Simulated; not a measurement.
A set of 12 reactions (group exchange), with CCSD(T)/CBS values in kJ/mol:

```tsv
reaction	ΔE
`BN(C)C=C` + `CC=N` → `C=CC(C)=N` + `BNC`	-19.0
`F[Si](F)([SeH])[SeH]` + `O[SiH]1CN1` → `O[Si]1([SeH])CN1` + `F[SiH](F)[SeH]`	4.9
`C=C(C)[SiH2]F` + SiH₄ → `C=C(C)[SiH2][SiH3]` + H–F	130.9
`BN(C)C=C` + `[SiH3][SiH2]S` → `C=C[SiH2][SiH2]S` + `BNC`	-30.5
`C[SiH](S)O[SiH3]` + `C#CC(F)(F)F` → `[SiH3]O[SiH2]S` + `CC#CC(F)(F)F`	23.3
`C[SiH2]C(O)(F)F` + `C1[SiH2][SiH2]1` → `C[SiH2]C1[SiH2][SiH2]1` + `OC(F)F`	-11.9
`C[O][SnH]([OH])[OH]` + BH₃ → `[BH2][SnH]([OH])[OH]` + CH₃OH	38.8
`CB(F)F` + `BF` → `FBB(F)F` + CH₄	41.6
`C[SiH2][BH][ZnH]` + `COCN` → `CB[SiH2]C` + `NC[O][ZnH]`	-151.3
`CCC(C)CS` + `CC(C)C` → `CCC(C)CC(C)C` + CH₃SH	8.0
`[CH3][GeH2][CH](F)F` + SiH₄ → `F[CH](F)[GeH2][SiH3]` + CH₄	-33.8
`C#CC#[C][AlH2]` + CH₄ → `C#CC#CC` + `[AlH3]`	97.6
```

Computed with an electronic-structure code on PBE0-D4/def2-TZVP structures; ΔE is electronic, products minus reactants. CCSD(T)/CBS adds triple-zeta CCSD(T) − MP2 to the extrapolated MP2 energy (def2 sets, frozen cores). This one scheme is used for every species. DFT in def2-TZVPP. Elements past krypton have def2 core potentials. For Ge, Se, Sn outer-core shells are correlated without core-valence functions, which leaves a few kJ/mol of doubt a bond. Scalar relativity is left out up to krypton. One conformer a species, not always the lowest. Close contacts that the SMILES don't draw, and that count in the energies: H···Si 1.62 Å in `C[SiH2]C1[SiH2][SiH2]1`.

Problem. Give the mean, mean absolute and largest difference (level minus CCSD(T)/CBS, kJ/mol) for: r2SCAN-D4, PBE0-D4, ωB97X-V, ωB97M-V, B2PLYP, r2SCAN, HF/def2-TZVPP, CCSD/def2-TZVPP, CCSD(T)/def2-TZVPP, HF/def2-QZVPP, MP2/def2-QZVPP, SCS-MP2/def2-QZVPP, MP2/CBS(def2), CCSD/CBS(def2). (Estimate.)

Solution. The program gave:
```
             level  mean  mean absolute  largest
         r2SCAN-D4   0.5            3.2     11.1
           PBE0-D4  -3.4            6.2    -15.3
           ωB97X-V   1.1            4.2     15.2
           ωB97M-V   0.5            2.7      9.4
            B2PLYP   1.5            3.5     13.5
            r2SCAN   0.9            3.9     13.4
     HF/def2-TZVPP   5.4            9.5     38.1
   CCSD/def2-TZVPP   0.6            2.7      6.8
CCSD(T)/def2-TZVPP   0.3            1.9      4.9
     HF/def2-QZVPP   5.5            9.5     40.2
    MP2/def2-QZVPP   0.4            3.2    -10.4
SCS-MP2/def2-QZVPP   1.7            3.5     13.4
     MP2/CBS(def2)   0.2            2.7    -11.3
    CCSD/CBS(def2)   0.4            1.4      5.1
```

The largest T1 diagnostic in the set is 0.016, for `NC[O][ZnH]` (customary mark 0.02).

CCSD(T)/CBS is a level of theory with its own doubt, and the functionals carry their triple-zeta basis error, so these figures describe this set and don't rank the functionals.

Wall times of runs on species here (2 to 26 atoms): PBE0-D4/def2-TZVPP single point (43 runs), 0.15 to 6.5 s each on 2 to 6 threads, plus one NVIDIA H100 GPU for 3 of the runs; B97M-V/def2-TZVPP single point (29 runs), 0.45 to 18 s each on 2 to 6 threads, plus one NVIDIA H100 GPU for 2 of the runs; wB97X-V/def2-TZVPP single point (43 runs), 0.4 to 15 s each on 2 to 6 threads, plus one NVIDIA H100 GPU for 3 of the runs; wB97M-V/def2-TZVPP single point (43 runs), 0.55 to 23 s each on 2 to 6 threads, plus one NVIDIA H100 GPU for 3 of the runs; PBE0-D4/def2-TZVP relaxation (43 runs), 0.76 s to 6.5 min each on 2 to 6 threads, plus one NVIDIA H100 GPU for 4 of the runs; PBE0-D4/def2-TZVP vibrational analysis (27 runs), 1.2 s to 4.9 min each on 2 to 4 threads. They ran on various AMD EPYC, Arm Neoverse and Intel Xeon processors (where recorded). Some hosts and some GPUs were shared, and the program was a development build.
